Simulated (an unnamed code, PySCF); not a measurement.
Pulling on the B1–H2 bond in BClH2 (SMILES BCl) (multiplicity 1 held, fragments rigid). Energies count from the point at 1.185 Å.
Geometry at that point (charge 0, multiplicity 1):
```xyz
4

B     -0.01675    -0.39901    -1.11834
H     -1.06560    -0.49000    -1.66306
H      1.01635    -0.68324    -1.62530
Cl     0.00782     0.18637     0.52236
```

Restricted levels (R-, RO-) in cc, def2 and unpolarised 6-31G sets keep to the state of the molecule at rest. Unrestricted levels (U-) break spin symmetry where that is lower. Active spaces are followed from a long bond inwards. Levels need not reach the same state.

Correlated levels freeze the cores. Rows in 6-31G* carry no dispersion term and start afresh at each structure (6-31G* with six Cartesian d functions). MP2/6-31G* freezes PySCF's default core.

Programs: unnamed code (Gaussian basis) for Hartree–Fock, density functionals and correlated methods; PySCF for 6-31G* rows.

Energies in kJ/mol.

```csv
R (Å),R-B3LYP/cc-pV(T+d)Z,U-wB97X-V/cc-pV(T+d)Z,R-MP2/6-31G*,"FIC-NEVPT4(SD) on CASSCF(2,2)/cc-pV(T+d)Z","FIC-MRCISD on CASSCF(2,2)/cc-pV(T+d)Z","FIC-MRCISD+Q on CASSCF(2,2)/cc-pV(T+d)Z"
0.948,100,106,111,104,104,104
1.067,20,22,23,21,21,21
1.185,0,0,0,0,0,0
1.304,14,13,14,13,13,13
1.422,46,45,48,45,45,45
1.600,109,110,116,108,107,108
1.778,177,181,189,174,174,175
2.074,282,294,302,274,273,275
2.371,369,385,397,?,347,350
2.726,451,433,484,406,403,407
3.200,526,455,555,?,437,441
3.793,583,461,583,?,448,453
```

Problem. Fill in the missing entries.

Solution. 
- 3.793, FIC-NEVPT4(SD) on CASSCF(2,2)/cc-pV(T+d)Z: 452
- 3.200, FIC-NEVPT4(SD) on CASSCF(2,2)/cc-pV(T+d)Z: 440
- 2.371, FIC-NEVPT4(SD) on CASSCF(2,2)/cc-pV(T+d)Z: 349

Doubts at one or more of the structures used: a restricted determinant that unrestricted orbitals would lower (R-B3LYP/cc-pV(T+d)Z, R-MP2/6-31G*); a spin-contaminated determinant (U-wB97X-V/cc-pV(T+d)Z).

The unnamed code is a quantum-chemistry and plane-wave program.
